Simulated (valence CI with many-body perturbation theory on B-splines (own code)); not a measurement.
# E1 line list for Db XXIII

Calculated by valence CI with perturbative core correlation (CI+MBPT): five valence electrons over a frozen Dirac-Fock core [Xe] 4f14 5d10, a basis of 7 s, 7 p, 7 d, 7 f, 4 g, 2 h functions for each j, with the one-electron correlation potential Σ1, the two-electron term Σ2, the three-electron term Σ3, Breit, model QED; selected CI, second order for the rest, scaled by the run's own slope (own B-spline code, finite nucleus).

No measured spectrum was set against this ion. As an estimate, terms of the open shell hold to a few per cent of their energy, and close levels can change places; configurations with another count of f electrons can be misplaced by thousands of cm⁻¹. Among the levels kept, up to 1200 cm⁻¹ of a level comes from second order outside the variational space, and about a tenth of that is noise between levels of different J, which matters for small intervals. The start configuration was taken from a lighter ion of the sequence.

Lines 1 to 50 of 551 in falling wavelength, among levels below 270180 cm⁻¹, chosen from the strongest by gf and those to the six lowest levels. Wavelengths and rates use the calculated energies, so an error of 2000 cm⁻¹ moves a line at 1800 Å by 3.6 % and its rate by three times that or more. Electric multipoles are in the length gauge, E1 and E2 with the static RPA response of the core. Weak lines are less certain than strong ones. Lines between different terms over intervals too small for the method are left out, as are lines whose strength nearly cancels. Where a level lies close to another of its J and parity, the split of strength between their lines is uncertain. The highest levels of a list are the least certain.

Levels are named by their leading jj configuration (3d3/2^4 stands for four electrons in 3d with j = 3/2), which in mixed levels can hold well under half, so a name can repeat and another be missing. Letters in brackets count levels of one name in rising energy.

| λ vac (Å) | Upper | Lower | A (s⁻¹) | S (a.u.) with core polarisation | S without |
| --- | --- | --- | --- | --- | --- |
| 1800 | (5f5/2 5f7/2^3 6s) J=9/2 [a] | (5f7/2^3 6s^2) J=7/2 | 2.63e+04 | 7.58e-04 | 1.11e-03 |
| 1600 | (5f5/2^4 6s) J=5/2 | (5f5/2^2 5f7/2 6s^2) J=3/2 [b] | 1.12e+05 | 1.36e-03 | 1.99e-03 |
| 1569 | (5f5/2^2 5f7/2^2 6s) J=9/2 [l] | (5f7/2^3 6s^2) J=7/2 | 3.67e+04 | 7.00e-04 | 1.01e-03 |
| 1532 | (5f5/2^3 5f7/2 6s) J=11/2 [c] | (5f5/2 5f7/2^2 6s^2) J=11/2 [b] | 3.85e+04 | 8.20e-04 | 1.20e-03 |
| 1517 | (5f5/2 5f7/2^3 6s) J=7/2 [c] | (5f7/2^3 6s^2) J=7/2 | 9.84e+04 | 1.36e-03 | 1.97e-03 |
| 1514 | (5f5/2^2 5f7/2^2 6s) J=13/2 [c] | (5f7/2^3 6s^2) J=11/2 | 4.44e+04 | 1.07e-03 | 1.56e-03 |
| 1505 | (5f5/2^2 5f7/2^2 6s) J=9/2 [a] | (5f7/2^3 6s^2) J=9/2 | 3.85e+04 | 6.47e-04 | 9.45e-04 |
| 1402 | (5f5/2^3 5f7/2 6s) J=9/2 [b] | (5f5/2 5f7/2^2 6s^2) J=9/2 [a] | 7.19e+04 | 9.79e-04 | 1.43e-03 |
| 1384 | (5f5/2^4 6s) J=9/2 | (5f5/2^2 5f7/2 6s^2) J=9/2 [a] | 2.72e+04 | 3.55e-04 | 5.19e-04 |
| 1360 | (5f5/2^3 5f7/2 6s) J=17/2 | (5f5/2 5f7/2^2 6s^2) J=15/2 | 4.68e+04 | 1.05e-03 | 1.53e-03 |
| 1338 | (5f5/2^2 5f7/2^2 6s) J=11/2 [f] | (5f7/2^3 6s^2) J=11/2 | 5.41e+04 | 7.69e-04 | 1.13e-03 |
| 1304 | (5f5/2 5f7/2^3 6s) J=5/2 [d] | (5f7/2^3 6s^2) J=7/2 | 9.20e+04 | 6.05e-04 | 8.81e-04 |
| 1302 | (5f5/2^2 5f7/2^2 6s) J=13/2 [e] | (5f7/2^3 6s^2) J=11/2 | 3.76e+04 | 5.73e-04 | 8.41e-04 |
| 1288 | (5f5/2^2 5f7/2^2 6s) J=9/2 [c] | (5f5/2 5f7/2^2 6s^2) J=7/2 [c] | 8.23e+04 | 8.68e-04 | 1.27e-03 |
| 1262 | (5f5/2 5f7/2^3 6s) J=7/2 [d] | (5f5/2 5f7/2^2 6s^2) J=5/2 [c] | 1.26e+05 | 9.98e-04 | 1.46e-03 |
| 1255 | (5f5/2^3 5f7/2 6s) J=15/2 [b] | (5f5/2 5f7/2^2 6s^2) J=15/2 | 1.14e+05 | 1.78e-03 | 2.60e-03 |
| 1253 | (5f5/2^2 5f7/2^2 6s) J=17/2 [b] | (5f7/2^3 6s^2) J=15/2 | 5.84e+04 | 1.02e-03 | 1.49e-03 |
| 1227 | (5f5/2^3 6s 6p1/2) J=9/2 | (5f5/2^2 6s^2 6p1/2) J=9/2 | 1.60e+05 | 1.46e-03 | 2.06e-03 |
| 1213 | (5f5/2^2 5f7/2^2 6s) J=13/2 [f] | (5f7/2^3 6s^2) J=11/2 | 4.93e+04 | 6.07e-04 | 8.90e-04 |
| 1205 | (5f5/2^5) J=5/2 | (5f5/2^3 5f7/2 6s) J=5/2 [c] | 3.16e+05 | 1.64e-03 | 2.38e-03 |
| 1190 | (5f5/2^2 5f7/2^2 6s) J=5/2 [f] | (5f5/2 5f7/2^2 6s^2) J=7/2 [d] | 1.17e+05 | 5.83e-04 | 8.47e-04 |
| 1179 | (5f5/2^2 5f7/2^2 6s) J=7/2 [d] | (5f5/2 5f7/2^2 6s^2) J=7/2 [c] | 1.62e+05 | 1.05e-03 | 1.52e-03 |
| 1155 | (5f5/2^5) J=5/2 | (5f5/2^3 5f7/2 6s) J=7/2 [c] | 1.11e+05 | 5.06e-04 | 7.32e-04 |
| 1153 | (5f5/2^2 5f7/2^2 6s) J=17/2 [c] | (5f7/2^3 6s^2) J=15/2 | 3.91e+04 | 5.33e-04 | 7.79e-04 |
| 1151 | (5f5/2^3 5f7/2 6s) J=7/2 [d] | (5f5/2 5f7/2^2 6s^2) J=9/2 [b] | 2.00e+05 | 1.20e-03 | 1.77e-03 |
| 1139 | (5f5/2^3 5f7/2 6s) J=7/2 [b] | (5f5/2^2 5f7/2 6s^2) J=5/2 [b] | 2.73e+05 | 1.59e-03 | 2.33e-03 |
| 1138 | (5f5/2^3 5f7/2 6s) J=7/2 [e] | (5f5/2 5f7/2^2 6s^2) J=7/2 [b] | 1.07e+05 | 6.21e-04 | 9.04e-04 |
| 1120 | (5f5/2^2 5f7/2^2 6s) J=15/2 [b] | (5f5/2 5f7/2^2 6s^2) J=17/2 | 4.82e+04 | 5.36e-04 | 7.92e-04 |
| 1114 | (5f5/2^2 5f7/2^2 6s) J=7/2 [g] | (5f5/2 5f7/2^2 6s^2) J=9/2 [c] | 2.82e+05 | 1.54e-03 | 2.24e-03 |
| 1108 | (5f5/2^3 5f7/2 6s) J=9/2 [a] | (5f5/2^2 5f7/2 6s^2) J=7/2 [a] | 2.28e+05 | 1.53e-03 | 2.24e-03 |
| 1103 | (5f5/2^2 5f7/2^2 6s) J=9/2 [g] | (5f5/2 5f7/2^2 6s^2) J=7/2 [c] | 4.05e+05 | 2.68e-03 | 3.92e-03 |
| 1102 | (5f5/2^2 5f7/2^2 6s) J=19/2 [a] | (5f5/2 5f7/2^2 6s^2) J=17/2 | 1.36e+05 | 1.80e-03 | 2.64e-03 |
| 1098 | (5f5/2^2 5f7/2^2 6s) J=13/2 [a] | (5f5/2 5f7/2^2 6s^2) J=11/2 [a] | 3.05e+05 | 2.79e-03 | 4.08e-03 |
| 1080 | (5f5/2^2 5f7/2^2 6s) J=15/2 [b] | (5f5/2 5f7/2^2 6s^2) J=13/2 [b] | 4.96e+04 | 4.93e-04 | 7.23e-04 |
| 1072 | (5f5/2^2 5f7/2^2 6s) J=17/2 [b] | (5f5/2 5f7/2^2 6s^2) J=17/2 | 8.42e+04 | 9.21e-04 | 1.36e-03 |
| 1051 | (5f5/2^4 6s) J=3/2 | (5f5/2^3 6s^2) J=5/2 | 3.13e+05 | 7.17e-04 | 1.04e-03 |
| 1050 | (5f5/2^2 5f7/2^2 6s) J=11/2 [c] | (5f5/2 5f7/2^2 6s^2) J=9/2 [b] | 1.02e+05 | 7.02e-04 | 1.02e-03 |
| 1046 | (5f5/2^2 5f7/2^2 6s) J=9/2 [h] | (5f5/2 5f7/2^2 6s^2) J=7/2 [c] | 8.32e+04 | 4.70e-04 | 6.86e-04 |
| 1045 | (5f5/2^2 5f7/2^2 6s) J=15/2 [a] | (5f5/2 5f7/2^2 6s^2) J=15/2 | 5.34e+04 | 4.81e-04 | 7.00e-04 |
| 1041 | (5f5/2^3 5f7/2 6s) J=7/2 [b] | (5f5/2^2 5f7/2 6s^2) J=7/2 [b] | 1.09e+05 | 4.86e-04 | 7.16e-04 |
| 1036 | (5f5/2^3 5f7/2 6s) J=7/2 [a] | (5f5/2^2 5f7/2 6s^2) J=7/2 [a] | 2.77e+05 | 1.21e-03 | 1.77e-03 |
| 1033 | (5f5/2^2 5f7/2^2 6s) J=9/2 [b] | (5f5/2 5f7/2^2 6s^2) J=9/2 [b] | 2.02e+05 | 1.10e-03 | 1.61e-03 |
| 1033 | (5f5/2 5f7/2^3 6s) J=13/2 [b] | (5f7/2^3 6s^2) J=11/2 | 5.93e+04 | 4.51e-04 | 6.62e-04 |
| 1031 | (5f5/2^2 5f7/2^2 6s) J=15/2 [c] | (5f5/2 5f7/2^2 6s^2) J=17/2 | 5.28e+04 | 4.57e-04 | 6.71e-04 |
| 1019 | (5f5/2^2 5f7/2^2 6s) J=5/2 [e] | (5f5/2 5f7/2^2 6s^2) J=5/2 [b] | 2.53e+05 | 7.93e-04 | 1.16e-03 |
| 1013 | (5f5/2 5f7/2^3 6s) J=15/2 [a] | (5f7/2^3 6s^2) J=15/2 | 1.99e+05 | 1.63e-03 | 2.39e-03 |
| 1013 | (5f5/2^3 5f7/2 6s) J=7/2 [a] | (5f5/2^2 5f7/2 6s^2) J=5/2 [a] | 1.60e+05 | 6.57e-04 | 9.63e-04 |
| 1011 | (5f5/2^4 6s) J=5/2 | (5f5/2^3 6s^2) J=5/2 | 6.39e+04 | 1.96e-04 | 2.89e-04 |
| 1010 | (5f5/2^3 5f7/2 6s) J=9/2 [a] | (5f5/2^2 5f7/2 6s^2) J=9/2 [a] | 1.75e+05 | 8.89e-04 | 1.30e-03 |
| 1009 | (5f5/2^2 5f7/2^2 6s) J=17/2 [a] | (5f5/2 5f7/2^2 6s^2) J=15/2 | 9.62e+04 | 8.78e-04 | 1.28e-03 |

The calculation behind this took 32 min of wall time on one thread of Intel Xeon at 2.3 GHz. The host was shared with other jobs, which can slow a run.
